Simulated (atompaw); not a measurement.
cobalt: PAW (atompaw) pseudisation with LDA (PW92), scalar-relativistic reference atom.

* Element: Co (Z = 27)
* Generator: atompaw 4.2.0.5
* Type: PAW
* Functional: LDA (PW92)
* Relativity: scalar-relativistic
* Frozen core: [Ar]
* Valence charge: 9
* Reference configuration: 3d7 4s1 4p1
* Partial waves: 4s (bound): rc 2.50 bohr; 4s channel at 0.75 Ry: rc 2.50 bohr; 4p (bound): rc 2.50 bohr; 4p channel at 3.45 Ry: rc 2.50 bohr; 3d (bound): rc 1.60 bohr; 3d channel at 1.35 Ry: rc 1.60 bohr
* Local potential: bessel scheme, radius 2.30 bohr
* Core correction: smooth core density matched at 1.95 bohr
* Augmentation charge: sinc compensation charge, radius 2.10 bohr; PAW radius 2.50 bohr; waves and projectors: custom polynom gramschmidtortho

All-electron outer shells of the reference configuration (LDA (PW92), scalar-relativistic, ld1.x):

```json
{"shell": "3s", "level (eV)": "-103.72", "outermost node (bohr)": "0.31", "outermost maximum (bohr)": "0.67"}
{"shell": "3p", "level (eV)": "-67.36", "outermost node (bohr)": "0.28", "outermost maximum (bohr)": "0.68"}
{"shell": "3d", "level (eV)": "-10.25", "outermost node (bohr)": "–", "outermost maximum (bohr)": "0.66"}
{"shell": "4s", "level (eV)": "-6.83", "outermost node (bohr)": "0.96", "outermost maximum (bohr)": "2.26"}
{"shell": "4p", "level (eV)": "-2.26", "outermost node (bohr)": "1.05", "outermost maximum (bohr)": "3.05"}
```

(1) Estimate the cutoffs (Ry, on a coarse ladder) from which the occupation-weighted sum of valence levels, in a spherical-Bessel basis at the reference potential, stays within 10 and 1 mRy of its value at 400 Ry.

(2) What does a ghost test show?

(3) Is the overlap operator S = 1 + Σ q|β⟩⟨β| positive definite (Bessel basis up to 400 Ry)?

(4) Which valence shell sets the plane-wave cutoff?

Results:

(1) 55 Ry and 80 Ry.

(2) No extra level below or beside the all-electron valence levels (s, p, d, f tested).

(3) Yes: its lowest eigenvalue is 0.34 (s channel).

(4) 3d: its level needs 60 Ry to come within 1 mRy, against 8 Ry for 4s.

Cost: the atompaw run behind this took 8.5 s on one thread (processor not recorded).
